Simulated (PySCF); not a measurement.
Compound: 4-ethylbenzaldehyde, C9H10O.
Bonds: C1–C2, C2–C3, C3–C4 (aromatic), C4–C5 (aromatic), C5–C6 (aromatic), C6–C7, C7–O8 (double), C6–C9 (aromatic), C9–C10 (aromatic), C3–C10 (aromatic). Hydrogens: H11, H12, H13 on C1; H14, H15 on C2; H16 on C4; H17 on C5; H18 on C7; H19 on C9; H20 on C10.

Theory: PBE0-D3(BJ)/def2-SVP geometry optimisation, gas phase (PySCF 2.14.0).

Question: What internal coordinates does the optimisation give?

Answer: 
| bond | length (Å) | order |
| --- | --- | --- |
| C1–C2 | 1.527 | single |
| C2–C3 | 1.504 | single |
| C3–C4, C3–C10 | 1.402 | aromatic |
| C4–C5, C9–C10 | 1.389 | aromatic |
| C5–C6, C6–C9 | 1.399 | aromatic |
| C6–C7 | 1.477 | single |
| C7=O8 | 1.206 | double |
| C1–H11, C1–H12, C1–H13 | 1.101 | single |
| C2–H14, C2–H15 | 1.102 | single |
| C4–H16, C10–H20 | 1.094 | single |
| C5–H17, C9–H19 | 1.093 | single |
| C7–H18 | 1.121 | single |

Bonds in one row agree within 0.01 Å and their mean is given. Orders are formal, as drawn. A selection of angles:
| angle | degrees |
| --- | --- |
| C2–C1–H11 | 111.0 |
| H11–C1–H12 | 108.1 |
| C1–C2–C3 | 112.4 |
| C1–C2–H14 | 109.5 |
| C3–C2–H14 | 109.3 |
| H14–C2–H15 | 106.5 |
| C2–C3–C4 | 120.6 |
| C4–C3–C10 | 118.5 |
| C3–C4–C5 | 121.0 |
| C3–C4–H16 | 119.2 |
| C5–C4–H16 | 119.8 |
| C4–C5–C6 | 120.0 |
| C4–C5–H17 | 121.7 |
| C6–C5–H17 | 118.3 |
| C5–C6–C7 | 120.2 |
| C5–C6–C9 | 119.5 |
| C6–C7–O8 | 124.8 |
| C6–C7–H18 | 114.3 |
| O8–C7–H18 | 120.9 |
| C6–C9–H19 | 119.5 |
| C10–C9–H19 | 120.2 |

Dihedral angles: C1–C2–C3–C4 -84° (synclinal); C5–C6–C7–O8 0° (synperiplanar). The mirror-image conformer, all signs reversed, is as good.

The 6-membered ring C3–C4–C5–C6–C9–C10 has internal angles of 118.5° to 121.0°; it is planar, 0.00 Å rms from its mean plane, widest ring torsion 0°. The C–C distances run from 1.387 Å (C4–C5, aromatic) to 1.527 Å (C1–C2, drawn single), a spread of 0.140 Å. Of the pairs four or more bonds apart, O8···H17 is among the closest relative to their van der Waals radii: 2.57 Å, 95 % of the sum of Bondi's values.

Point group: C1 (no symmetry element, even within 0.4 Å). PBE0-D3(BJ)/def2-SVP frequencies: not computed here. The numbers are those of one conformer.

The run took 89 s on one thread, Arm Neoverse V2 (aarch64), shared host with 192 logical CPUs at a one-minute load of 77, and the process peaked at 0.87 GiB of memory. This is the geometry optimisation.
